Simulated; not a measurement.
Consider the substitution at a C–O bond: `[NH2][Zn][O]CF` + H₂S → `FCS` + `[NH2][Zn][OH]`.

Computed with an electronic-structure code on PBE0-D4/def2-TZVP structures; ΔE is electronic, products minus reactants. CCSD(T)/CBS adds triple-zeta CCSD(T) − MP2 to the extrapolated MP2 energy (def2 sets, frozen cores). This one scheme is used for every species. Functionals use def2-TZVPP. Scalar relativity is left out up to krypton. One conformer a species, not always the lowest.

`[NH2][Zn][O]CF`:

Cartesian coordinates in Å:
```
N -1.834 -0.784 1.498
Zn -0.784 -0.277 0.111
O 0.034 0.317 -1.388
C 1.288 0.734 -1.153
F 1.560 0.625 0.245
H -2.409 -1.601 1.341
H -1.343 -0.918 2.373
H 2.050 0.109 -1.637
H 1.438 1.795 -1.390
```

H₂S:

```xyz
3

S     0.060   -0.616   -0.034
H    -0.296    0.333   -0.912
H     0.236    0.282    0.947
```

`FCS`:

Z-matrix (Å, degrees):
```
C
S 1 1.789
F 1 1.375 2 113.1
H 1 1.090 2 110.8 3 121.5
H 1 1.092 2 106.3 3 -118.9
H 2 1.342 1 96.6 3 -76.4
```

`[NH2][Zn][OH]`:

```xyz
6

N     0.079   -1.435   -0.102
Zn    0.031    0.340    0.250
O     0.041    2.014    0.827
H     0.794   -1.741   -0.747
H    -0.795   -1.854   -0.390
H    -0.151    2.676    0.161
```

```tsv
level	ΔE (kJ/mol)
PBE-D4	5.4
B97M-V	16.6
BHLYP-D4	22.0
ωB97X-V	17.8
r2SCAN	14.1
BHLYP	21.0
SCS-MP2/def2-TZVPP	14.1
MP2/def2-QZVPP	5.5
```

Question: What does CCSD(T)/CBS give? (An estimate is asked.)

Answer: Computed: +11.7 kJ/mol. The listed levels differ from it by -6.3, 4.9, 10.3, 6.1, 2.4, 9.3, 2.4, -6.2 kJ/mol.

Largest T1 diagnostic among the species: 0.017.

In def2-TZVPP, CCSD(T) changes the Hartree–Fock value by −15.6 kJ/mol (the triples alone add −1.7 kJ/mol) and MP2 by −24.5 kJ/mol. From PBE to PBE0 (25 % exact exchange), in def2-TZVPP and without D4, ΔE moves by +6.5 kJ/mol. At CCSD(T), def2-SVP lies +46.0 kJ/mol from the extrapolated value and def2-TZVPP +7.2 kJ/mol.

Wall times of runs on species here (3 to 9 atoms): CCSD(T)/def2-SVP single point (2 runs), 0.15 to 0.75 s each on 2 threads; BHLYP-D4/def2-TZVPP single point (4 runs), 1.4 to 75 s each on 2 to 4 threads; MP2/def2-QZVPP single point, 7 s on 2 threads; PBE0-D4/def2-TZVP vibrational analysis (4 runs), 2.9 to 65 s each on 2 to 4 threads, plus one NVIDIA H100 GPU for one of the runs. They ran on AMD EPYC 7R13 or Arm Neoverse V1 (where recorded). Some hosts and some GPUs were shared, and the program was a development build.
